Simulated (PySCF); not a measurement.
**Calculated properties of Mo(CNMe)(CO)5, `C[N+]#[C-]->[Mo](<-[C-]#[O+])(<-[C-]#[O+])(<-[C-]#[O+])(<-[C-]#[O+])<-[C-]#[O+]`**

Mo(CNMe)(CO)5, C₇H₃MoNO₅ (singlet state).
Cartesian coordinates in Å at the PBE0-D3(BJ)/def2-SVP level; atoms count from 1:
```
atom  x, y, z in Å
Mo1   -0.0076    0.0016   -1.1833
C2    -0.0043    0.0007    0.9244
N3    -0.0042   -0.0001    2.0953
C4     0.0101   -0.0011    3.4986
H5     0.5371    0.8887    3.8740
H6     0.5235   -0.8993    3.8729
H7    -1.0183    0.0069    3.8899
C8    -0.0085   -0.0011   -3.2141
O9    -0.0076   -0.0049   -4.3598
C10    2.0390   -0.0095   -1.1738
O11    3.1829   -0.0164   -1.1688
C12   -2.0539    0.0126   -1.1695
O13   -3.1980    0.0165   -1.1594
C14    0.0064    2.0478   -1.1747
O15    0.0132    3.1918   -1.1657
C16   -0.0181   -2.0454   -1.1675
O17   -0.0201   -3.1893   -1.1585
```

PBE0-D3(BJ)/def2-SVP geometry optimisation, gas phase, def2 core potentials past Kr (PySCF):

* Point group: Cs
* Rotational constants A, B, C: 0.591, 0.434, 0.433 GHz

**CAM-B3LYP/def2-SVPD ground state and vertical TDDFT (core frozen in the response) (PySCF)**

- Dipole moment: 6.23 D
- HOMO energy: -7.51 eV
- LUMO energy: -0.37 eV
- HOMO–LUMO gap: 7.14 eV
- Lowest singlet excitation: 3.70 eV (335 nm, f = 0.000)
- Strongest line among the 10 lowest singlet transitions: S7 at 4.13 eV (300 nm, f = 0.032)
- Lowest triplet excitation (Tamm–Dancoff): 3.46 eV
- Static isotropic polarisability: 164.9 au

PBE0/pcSseg-1 (def2-TZVP on Mo) ground state and GIAO shieldings (PySCF):

* Lowest Mulliken atomic charge: -0.73 e on Mo1
* Highest Mulliken atomic charge: +0.34 e on C2
* 13C chemical shifts (computed TMS as zero) by class: 218.3 (C8), 217.3 (C10/C12/C14/C16), 174.4 (C2), 27.1 (C4) ppm
* 1H chemical shifts (computed TMS as zero) by class: 3.33 (H5/H6/H7) ppm
* Mayer bond orders between heavy atoms: Mo1–C2 0.76, Mo1–C8 0.96, Mo1–C10 0.91, Mo1–C12 0.91, Mo1–C14 0.91, Mo1–C16 0.91, C2–N3 2.29, N3–C4 0.94, C8–O9 2.22, C10–O11 2.23, C12–O13 2.23, C14–O15 2.23, C16–O17 2.23

Monoisotopic mass (most abundant isotopes): 278.9065 u.

The rotational constants make it an asymmetric top with κ = (2B − A − C)/(A − C) = -1.0, nearer the prolate limit (−1). The vertical singlet–triplet gap S1 − T1 is 0.24 eV (TDDFT singlet less Tamm–Dancoff triplet). The 10 singlets span 3.70 to 4.47 eV, and their oscillator strengths add up to 0.07. A dipole of 6.23 D is allowed in Cs, and pure rotational transitions are dipole-allowed. With B = h/(8π²I), that is 505.379 GHz u Å² over I, the principal moments of inertia are 855.6, 1165.7 and 1165.9 u Å² (most abundant isotopes); the inertial defect Ic − Ia − Ib is -855.4 u Å² (zero for a rigid planar frame, negative otherwise).

Atoms past krypton carry effective core potentials; spin–orbit coupling is left out. Atoms bound to Mo lack the heavy atom's spin–orbit term in their shielding, so their NMR values are less reliable.

Wall-clock times with 17 atoms in the input: PBE0/pcSseg-1 Mo:def2-TZVP NMR shielding, 56 s; TDDFT CAM-B3LYP/def2-SVPD, 98 s; PBE0-D3(BJ)/def2-SVP geometry optimisation, 2.5 min. They ran on 2 threads of Intel Xeon 6975P-C. The times give a sense of scale, and aren't a controlled comparison. The hosts were shared with other jobs.
